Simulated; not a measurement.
A set of 12 reactions (isomerisation), with CCSD(T)/CBS values in kJ/mol:

```
                                        reaction      ΔE
                   `[SiH3]C1=CC1` → `C#CC[SiH3]`   -67.4
          `C[C@@H]1C[Si@@H]1F` → `FC/C=C/[SiH3]`   162.4
               `C=CN[SiH2]C` → `C/C([SiH3])=C\N`    79.8
    `C=N[SiH2][GeH3]` → `[SiH3][GeH]1[CH2][NH]1`    77.0
                           `N=C1OCO1` → `N#COCO`     9.4
                       `C=NC[SeH]` → `C1NC[Se]1`    13.2
 `O=C([SiH3])[SiH](O)Cl` → `O=C[SiH](Cl)O[SiH3]`  -119.8
      `F[SiH2][AlH][Cl]` → `[F][Al]([SiH3])[Cl]`   -80.2
                           `O/C=C\Cl` → `O=CCCl`   -16.3
                              `FC1BN1` → `C=NBF`  -223.0
`C[SiH2][AlH][SnH3]` → `[AlH2][SiH2][CH2][SnH3]`    38.5
           `B[SiH](F)C=C` → `B[C@@H]1C[Si@@H]1F`   -31.9
```

Gas-phase electronic energies from the program, PBE0-D4/def2-TZVP geometries. CCSD(T)/CBS adds triple-zeta CCSD(T) − MP2 to the extrapolated MP2 energy (def2 sets, frozen cores). Double bonds are as drawn, so ΔE can hold a change between cis and trans. Functionals use def2-TZVPP. B3LYP here is the variant with VWN-RPA as its local correlation; programs differ in this. def2 core potentials past Kr. For Ge, Se, Sn outer-core shells are correlated without core-valence functions, which leaves a few kJ/mol of doubt a bond. Scalar relativity is left out up to krypton. Each species was taken in one conformer, which may not be the lowest. Close contacts that the SMILES don't draw, and that count in the energies: H···Al 1.96 Å in `[AlH2][SiH2][CH2][SnH3]`.

**Question.** Give the mean, mean absolute and largest difference (level minus CCSD(T)/CBS, kJ/mol) for: PBE-D4, B3LYP-D4, ωB97X-V, r2SCAN, PBE0, B3LYP, HF/def2-TZVPP, MP2/def2-TZVPP, CCSD(T)/def2-TZVPP, HF/def2-QZVPP, MP2/def2-QZVPP, SCS-MP2/def2-QZVPP, HF/CBS(def2), CCSD/CBS(def2). (Estimate.)

**Answer.** The program gave:
```tsv
level	mean	mean absolute	largest
PBE-D4	4.3	11.1	23.5
B3LYP-D4	2.6	7.0	19.6
ωB97X-V	3.5	7.6	19.0
r2SCAN	3.6	7.1	19.7
PBE0	4.7	10.7	25.0
B3LYP	3.6	8.5	21.7
HF/def2-TZVPP	3.0	25.1	59.0
MP2/def2-TZVPP	-3.1	5.4	-17.5
CCSD(T)/def2-TZVPP	-0.6	2.6	6.5
HF/def2-QZVPP	3.1	25.1	60.0
MP2/def2-QZVPP	-2.7	6.2	-18.6
SCS-MP2/def2-QZVPP	-2.2	3.9	-9.9
HF/CBS(def2)	3.1	25.1	60.2
CCSD/CBS(def2)	0.7	2.8	6.6
```

The largest T1 diagnostic in the set is 0.014, for `N=C1OCO1` (customary mark 0.02).

CCSD(T)/CBS is a level of theory with its own doubt, and the functionals carry their triple-zeta basis error, so these figures describe this set and don't rank the functionals.

Wall-clock times of runs on species here (7 to 14 atoms): PBE-D4/def2-TZVPP single point (24 runs), 1.4 to 4.2 s each on 2 to 4 threads, plus one NVIDIA H100 GPU for one of the runs; B3LYP-D4/def2-TZVPP single point (24 runs), 2 to 9 s each on 2 to 4 threads, plus one NVIDIA H100 GPU for one of the runs; PBE0-D4/def2-TZVP relaxation (24 runs), 13 s to 1.8 min each on 2 to 4 threads, plus one NVIDIA H100 GPU for one of the runs; CCSD(T)/def2-TZVPP single point (24 runs), 5.5 s to 5.2 min each on 2 to 4 threads, plus one NVIDIA H100 GPU for one of the runs. They ran on various AMD EPYC, Arm Neoverse and Intel Xeon processors (where recorded). Some hosts and some GPUs were shared with other jobs. The program was a development build.
